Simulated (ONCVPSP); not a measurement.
Pseudopotential generation for H: ONCV, LDA (Perdew-Wang 92), scalar-relativistic.

hydrogen, optimised norm-conserving Vanderbilt (ONCV), made with ONCVPSP 4.0.1 (LDA (Perdew-Wang 92), scalar-relativistic). Core none, reference 1s1. Waves: 1s: rc 1.40 bohr, ncon 4, nbas 8, qcut 5.9 1/bohr, 1 projector; p scattering state at 0.2 Ha: rc 1.20 bohr, ncon 4, nbas 8, qcut 6.2 1/bohr, 3 projectors, debl 1.2 Ha. Local part: polynomial inside 0.90 bohr (lpopt 5, dvloc0 0 Ha). Core correction: none.

Results:

| Quantity | Value |
| --- | --- |
| Cutoffs needed | 11 Ha and 16 Ha (the cutoffs (Ha) at which the residual kinetic energy of the hardest occupied pseudo-wave falls to 1 and 0.1 mHa per electron) |
| Ghost test | ghosts flagged at negative energy: p at -2006.0 eV; no localised positive-energy state flagged; a true bound ghost makes a file unfit for plane-wave use |

Generation and tests took about 2.5 s on one core of a shared server CPU.
